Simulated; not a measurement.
Isolated molecules relaxed with PBE0-D4/def2-TZVP; ΔE leaves out vibrations. CCSD(T)/CBS is the MP2 limit (def2-TZVPP, def2-QZVPP) plus CCSD(T) − MP2 in def2-TZVPP, frozen cores. This one scheme is used for every species. DFT in def2-TZVPP. HSE06 is defined as in plane-wave codes.

`N#C[SiH](F)Cl` + H₂ → `N#C[SiH2]Cl` + H–F  (hydrogenolysis of the Si–F bond)

(1) Is it downhill or uphill in electronic energy at CCSD(T)/CBS, and by how much? (Estimate.)

(2) What do these levels give: BLYP-D4, B97M-V, PBE0-D4, HSE06-D4, ωB97X-V, revPBE, CCSD/def2-SVP, CCSD(T)/def2-SVP, MP2/def2-TZVPP, CCSD/def2-TZVPP, CCSD(T)/def2-TZVPP, MP2/def2-QZVPP? (Best estimate.)

(3) What do rigid-rotor, harmonic-oscillator terms from PBE0-D4/def2-TZVP frequencies (298.15 K, 1 bar) make of the CCSD(T)/CBS value? (Best estimate.)

Largest T1 diagnostic among the species: 0.012.

Answers

(1) The calculation gave: Uphill: ΔE = +1.20 eV.

(2) The program gave: BLYP-D4 1.26, B97M-V 1.31, PBE0-D4 1.13, HSE06-D4 1.13, ωB97X-V 1.21, revPBE 1.11, CCSD/def2-SVP 1.06, CCSD(T)/def2-SVP 1.07, MP2/def2-TZVPP 1.24, CCSD/def2-TZVPP 1.17, CCSD(T)/def2-TZVPP 1.19, MP2/def2-QZVPP 1.25 eV.

(3) The program gave: ΔZPE = +0.12 eV, ΔH = +1.30 eV, ΔS = 24 J/(mol·K), ΔG = +1.22 eV.

From r2SCAN to r2SCAN0 (25 % exact exchange), in def2-TZVPP and without D4, ΔE moves by −0.05 eV. Leaving LDA and LC-ωPBE aside and taking each functional with its dispersion term where it has one, the values spread over 0.18 eV, from HSE06-D4 to B97M-V.

Wall times of runs on species here (2 to 6 atoms): CCSD(T)/def2-QZVPP single point (2 runs), 0.15 to 0.75 s each; CCSD(T)/def2-SVP single point (4 runs), 0.1 to 2.2 s each; B97M-V/def2-TZVPP single point (4 runs), 0.15 to 5.5 s each; HSE06-D4/def2-TZVPP single point, 2.9 s; CCSD(T)/def2-TZVPP single point (4 runs), 0.1 to 40 s each; PBE0-D4/def2-TZVP vibrational analysis (4 runs), 0.15 to 75 s each. They ran on 2 threads (processor not recorded). The program was a development build.
